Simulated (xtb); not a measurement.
xtb input (GFN-FF):

```bash
xtb mol.xyz --gfnff --opt tight --chrg 0 --uhf 0
```
mol.xyz:
```
10

C     -1.52379418     0.06130286     0.07646245
C     -0.32880716    -0.32837335    -0.77946214
C      1.00775955    -0.07716829    -0.13590950
O      1.16751738     0.39077004     0.96138732
H     -1.52549417    -0.49086208     1.01625237
H     -1.49533263     1.12247111     0.32386088
H     -2.45717114    -0.14613921    -0.44755506
H     -0.32357628     0.20529229    -1.73836024
H     -0.35341482    -1.39076380    -1.05338353
H      1.88390076    -0.36072591    -0.75845780
```

Output:

```
           -------------------------------------------------
          |                Calculation Setup                |
           -------------------------------------------------

          ==================== Thresholds ====================
          CN  :   150.00000
          rep :   500.00000
          disp:  2500.00000
          HB1 :   250.00000
          HB2 :   450.00000

          Pauling EN used:
          Z : 1  EN :  2.20
          Z : 6  EN :  2.55
          Z : 8  EN :  3.44
          electric field strengths (au): 0.000

           -------------------------------------------------
          |           Force Field Initialization            |
           -------------------------------------------------

          distances ...
          ----------------------------------------
          generating topology and atomic info file ...
          pair mat ...
          computing topology distances matrix with Floyd-Warshall algo ...
          making topology EEQ charges ...
          #fragments for EEQ constrain: 1
          ----------------------------------------
          generating topology and atomic info file ...
          pair mat ...
          computing topology distances matrix with Floyd-Warshall algo ...
          making topology EEQ charges ...
          #fragments for EEQ constrain: 1
          rings ...
          # BATM   42
          # H in HB   6
          doing iterative Hueckel for 1 subsystem(s) ...

  atom   neighbors  erfCN metchar sp-hybrid imet pi  qest     coordinates
    1  C       4    3.49   0.00         3    0    0  -0.058   -2.879554    0.115846    0.144493
    2  C       4    3.48   0.00         3    0    0  -0.032   -0.621355   -0.620536   -1.472970
    3  C       3    2.78   0.00         2    0    1   0.101    1.904390   -0.145827   -0.256832
    4  O       1    0.98   0.00         2    0    1  -0.385    2.206288    0.738448    1.816759
    5  H       1    0.97   0.00         0    0    0   0.061   -2.882766   -0.927595    1.920439
    6  H       1    0.97   0.00         0    0    0   0.061   -2.825769    2.121163    0.612008
    7  H       1    0.97   0.00         0    0    0   0.061   -4.643380   -0.276163   -0.845756
    8  H       1    0.97   0.00         0    0    0   0.063   -0.611471    0.387946   -3.285025
    9  H       1    0.97   0.00         0    0    0   0.063   -0.667857   -2.628163   -1.990606
   10  H       1    0.97   0.01         0    0    0   0.066    3.560056   -0.681673   -1.433278

          #atoms :   10
          #bonds :   9
          #angl  :   15
          #tors  :   16
          #nmol  :   1
          #optfrag :   1
           -------------------------------------------------
          |                   G F N - F F                   |
          |          A general generic force-field          |
[...]
 final structure:
================
10
 xtb: 6.7.1 (edcfbbe)
C           -1.49081698377674        0.05635898261995        0.06637931700664
C           -0.32414230390660       -0.34399504874310       -0.81565887106784
C            0.98044201710270       -0.08060439103619       -0.14510590821559
O            1.10060701885219        0.38609282237954        0.94757428616583
H           -1.46589354406553       -0.49209493289449        1.00924167900032
H           -1.43582322937238        1.11635844011665        0.31894444996977
H           -2.45593453369460       -0.12954935314790       -0.40884535959634
H           -0.36301897680116        0.20166268978087       -1.76685895147412
H           -0.39310574458429       -1.40767077501681       -1.07618401428131
H            1.89927359024641       -0.32075477405853       -0.66465187750735

 Bond Distances (Angstroems)
 ---------------------------
C1-C2=1.5164         C1-H5=1.0911         C1-H6=1.0911         C1-H7=1.0917         C2-C1=1.5164         C2-C3=1.4903
C2-H8=1.0973         C2-H9=1.0973         C3-C2=1.4903         C3-O4=1.1942         C3-H10=1.0825        O4-C3=1.1942
H5-C1=1.0911         H6-C1=1.0911         H7-C1=1.0917         H8-C2=1.0973         H9-C2=1.0973         H10-C3=1.0825
 C  H  Rav=1.0918 sigma=0.0050  Rmin=1.0825  Rmax=1.0973     6
 C  C  Rav=1.5033 sigma=0.0130  Rmin=1.4903  Rmax=1.5164     2
 O  C  Rav=1.1942 sigma=0.0000  Rmin=1.1942  Rmax=1.1942     1

 selected bond angles (degree)
 --------------------
H5-C1-C2=110.63                H6-C1-C2=110.63                H6-C1-H5=106.69                H7-C1-C2=112.46
H7-C1-H5=108.11                H7-C1-H6=108.11                C3-C2-C1=111.42                H8-C2-C1=110.22
H8-C2-C3=109.46                H9-C2-C1=110.22                H9-C2-C3=109.46                H9-C2-H8=105.90
O4-C3-C2=124.67                H10-C3-C2=119.20               H10-C3-O4=116.13

 selected dihedral angles (degree)
 ---------------------------------
C3-C2-C1-H5=300.99            C3-C2-C1-H6= 59.01            C3-C2-C1-H7=180.00            H8-C2-C1-H5=179.27
H8-C2-C1-H6=297.28            H8-C2-C1-H7= 58.27            H9-C2-C1-H5= 62.72            H9-C2-C1-H6=180.73
H9-C2-C1-H7=301.73            O4-C3-C2-C1=  0.00            O4-C3-C2-H8=122.17            O4-C3-C2-H9=237.83
H10-C3-C2-C1=180.00           H10-C3-C2-H8=302.17           H10-C3-C2-H9= 57.83
           -------------------------------------------------
          |                Final Singlepoint                |
           -------------------------------------------------
         :::::::::::::::::::::::::::::::::::::::::::::::::::::
         ::                     SUMMARY                     ::
         :::::::::::::::::::::::::::::::::::::::::::::::::::::
         :: total energy              -1.533538715565 Eh    ::
         :: gradient norm              0.000171468429 Eh/a0 ::
         ::.................................................::
         :: bond energy               -1.552970820716 Eh    ::
         :: angle energy               0.000962181906 Eh    ::
         :: torsion energy             0.001534724543 Eh    ::
         :: repulsion energy           0.093341381497 Eh    ::
         :: electrostat energy        -0.071048806501 Eh    ::
         :: dispersion energy         -0.003524774876 Eh    ::
         :: HB energy                  0.000000000000 Eh    ::
         :: XB energy                  0.000000000000 Eh    ::
         :: bonded atm energy         -0.001832601418 Eh    ::
         :: external energy            0.000000000000 Eh    ::
         :: add. restraining           0.000000000000 Eh    ::
         :: total charge               0.000000000000 e     ::
         :::::::::::::::::::::::::::::::::::::::::::::::::::::

           -------------------------------------------------
          |                Property Printout                |
           -------------------------------------------------

molecular dipole:
                 x           y           z       tot (Debye)
 q only:       -0.967      -0.413      -1.005       3.697
           -------------------------------------------------
          |                Geometry Summary                 |
           -------------------------------------------------

      molecular mass/u    :       58.0792571
   center of mass at/Å    :        0.0574719       0.0122965       0.0311555
  moments of inertia/u·Å² :        0.3020828E+02   0.8205637E+02   0.1060835E+03
rotational constants/cm⁻¹ :        0.5580467E+00   0.2054396E+00   0.1589090E+00

 * 8 selected distances

     #   Z          #   Z                                           value/Å
     1   6 C        2   6 C                                       1.5163789 (max)
     3   6 C        4   8 O                                       1.1942346
Note: The following floating-point exceptions are signalling: IEEE_UNDERFLOW_FLAG IEEE_DENORMAL
normal termination of xtb
     1   6 C        5   1 H                                       1.0910603
     1   6 C        6   1 H                                       1.0910603
     1   6 C        7   1 H                                       1.0917200
     2   6 C        8   1 H                                       1.0972856
     2   6 C        9   1 H                                       1.0972856
     3   6 C       10   1 H                                       1.0825211 (min)

 * 3 distinct bonds (by element types)

   Z      Z             #   av. dist./Å        max./Å        min./Å
   1 H    6 C           6     1.0918221     1.0972856     1.0825211
   6 C    6 C           1     1.5163789     1.5163789     1.5163789
   6 C    8 O           1     1.1942346     1.1942346     1.1942346

optimized geometry written to: xtbopt.xyz

           -------------------------------------------------
          | TOTAL ENERGY               -1.533538715565 Eh   |
          | GRADIENT NORM               0.000171468429 Eh/α |
           -------------------------------------------------
########################################################################
[WARNING] Runtime exception occurred
-1- gfnff_setup: Could not read topology file.
########################################################################

------------------------------------------------------------------------
------------------------------------------------------------------------
 total:
 SCF:
 ANC optimizer:
```
